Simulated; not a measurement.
`[F][Cd][O][SiH3]` + `C[Si](C)(F)F` → `C[Si](F)(F)[SiH3]` + `C[O][Cd][F]`  (redistribution)

Calculated with an electronic-structure code (gas phase, PBE0-D4/def2-TZVP geometries, no zero-point term in ΔE). CCSD(T)/CBS adds triple-zeta CCSD(T) − MP2 to the extrapolated MP2 energy (def2 sets, frozen cores). def2 core potentials past Kr. For Cd outer-core shells are correlated without core-valence functions, which leaves a few kJ/mol of doubt a bond. Each species was taken in one conformer, which may not be the lowest.

```json
{"species": "`[F][Cd][O][SiH3]`", "CCSD(T)/CBS(def2) energy (Eh)": "-633.61664"}
{"species": "`C[Si](C)(F)F`", "CCSD(T)/CBS(def2) energy (Eh)": "-568.55831"}
{"species": "`C[Si](F)(F)[SiH3]`", "CCSD(T)/CBS(def2) energy (Eh)": "-819.55181"}
{"species": "`C[O][Cd][F]`", "CCSD(T)/CBS(def2) energy (Eh)": "-382.53226"}
```

Question: Work out ΔE.

Answer: ΔE = (-819.55181) + (-382.53226) − (-633.61664) − (-568.55831) = 0.09088 Eh = +57.0 kcal/mol.

Largest T1 diagnostic among the species: 0.018.

From r2SCAN to r2SCAN0 (25 % exact exchange), in def2-TZVPP and without D4, ΔE moves by +2.2 kcal/mol. At CCSD(T), def2-SVP lies −5.0 kcal/mol from the extrapolated value and def2-TZVPP −0.2 kcal/mol. Leaving LDA and LC-ωPBE aside and taking each functional with its dispersion term where it has one, the values, not all of them listed here, spread over 10.0 kcal/mol, from revPBE-D4 to BHLYP-D4. LDA lies +1.4 kcal/mol from PBE without D4.

Wall times of runs on species here (7 to 11 atoms): revPBE-D4/def2-TZVPP single point (4 runs), 1.2 to 6 s each; PBE0-D4/def2-TZVPP single point (4 runs), 1.6 to 7 s each; CCSD(T)/def2-SVP single point (4 runs), 3.9 to 13 s each; CCSD(T)/def2-TZVPP single point (4 runs), 98 s to 2.8 min each. They ran on 4 threads of Arm Neoverse V1 or Arm Neoverse V2 (where recorded). Some hosts were shared, and the program was a development build.
